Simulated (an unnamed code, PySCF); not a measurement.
This unnamed-code input computes a CCSD(T)/cc-pVDZ energy:

Unnamed-code input:
```yaml
crystal:
  periodic: [false, false, false]
  atoms:
    - {symbol: C, position_ang: [-0.00000000, -0.00000000, -0.69355328]}
    - {symbol: F, position_ang: [0.00000000, 0.00000000, 0.46236885]}
basis:
  gaussian:
    orbitals: cc-pVDZ
total_charge: 1
magnetization: {spin_polarized: false}
correlation: {method: ccsd_t, electrons: outside_noble_gas}
```

Write the same calculation for PySCF and say what it gives.


```python
from pyscf import gto, scf, mp, cc as ccmod

mol = gto.M(
    atom='''
    C    -0.00000000   -0.00000000   -0.69355328
    F     0.00000000    0.00000000    0.46236885
    ''',
    basis='cc-pvdz',
    charge=1,
    spin=0,
    verbose=4,
)

mf = scf.RHF(mol)
mf.conv_tol = 1e-10
mf.max_cycle = 100
mf.kernel()
mp2 = mp.MP2(mf, frozen=2).run()
cc = ccmod.CCSD(mf, frozen=2)
cc.max_cycle = 100
cc.kernel()
et = cc.ccsd_t()
print(f'E(CCSD(T)) = {cc.e_tot + et:.9f}')
```
It gives -137.15451 Eh, and the unnamed code -137.15451 Eh, a difference of 0.00 mEh, from the treatment of integrals.
